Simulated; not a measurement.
Reactions of `COB(N)S`.

Computed with an electronic-structure code on PBE0-D4/def2-TZVP structures; ΔE is electronic, products minus reactants. CBS: MP2 limit from def2 TZ/QZ plus the TZ coupled-cluster correction, frozen cores. This one scheme is used for every species. DFT in def2-TZVPP. Elements past krypton have def2 core potentials. For Br, Ge, Te, W outer-core shells are correlated without core-valence functions, which leaves a few kJ/mol of doubt a bond. Scalar relativity is left out up to krypton. One conformer a species, not always the lowest.

| reaction | PBE-D4 (kJ/mol) | r2SCAN-D4 (kJ/mol) | HF/CBS(def2) (kJ/mol) | PBE0-D4 (kJ/mol) | CCSD(T)/CBS(def2) (kJ/mol) |
| --- | --- | --- | --- | --- | --- |
| `COB(N)S` + CH₃OH → `COB(S)OC` + NH₃ | -31 | -35 | -36 | -31 | -36 |
| `COB(N)S` + `[NH]=[W](=[NH])([NH2])[F]` → `COB(F)S` + `[NH]=[W](=[NH])([NH2])[NH2]` | 29 | 29 | 16 | 25 | 17 |
| `COB(N)S` + HCl → `COB(S)Cl` + NH₃ | 2 | 4 | 11 | 6 | 5 |
| `COB(N)S` → `BOC(N)S` | 248 | 258 | 256 | 255 | 251 |
| `COB(N)S` + `CCCF` → `NB(F)S` + `CCCOC` | -28 | -30 | -33 | -30 | -30 |
| `COB(N)S` + `[CH3][GeH2][Br]` → `COB(N)Br` + `[CH3][GeH2][SH]` | 13 | 13 | 16 | 13 | 10 |
| `COB(N)S` + H–F → `COB(N)F` + H₂S | -75 | -87 | -118 | -79 | -81 |
| `COB(N)S` + H–F → `NB(F)S` + CH₃OH | -20 | -24 | -36 | -20 | -16 |
| `COB(N)S` + HCl → `NB(S)Cl` + CH₃OH | 23 | 27 | 32 | 24 | 28 |
| `COB(N)S` + `OC(F)[TeH]` → `COB(O)S` + `NC(F)[TeH]` | -28 | -30 | -34 | -29 | -32 |

Largest T1 diagnostic: 0.020, for `[NH]=[W](=[NH])([NH2])[F]`.

Wall-clock times of runs on species here (2 to 15 atoms): PBE0-D4/def2-TZVPP single point (23 runs), 0.15 to 4.9 s each on 2 to 4 threads, plus one NVIDIA H100 GPU for one of the runs; PBE0-D4/def2-TZVP vibrational analysis (15 runs), 1.2 s to 3.6 min each on 2 to 4 threads. They ran on various AMD EPYC, Arm Neoverse and Intel Xeon processors (where recorded). Some hosts and some GPUs were shared, and the program was a development build.
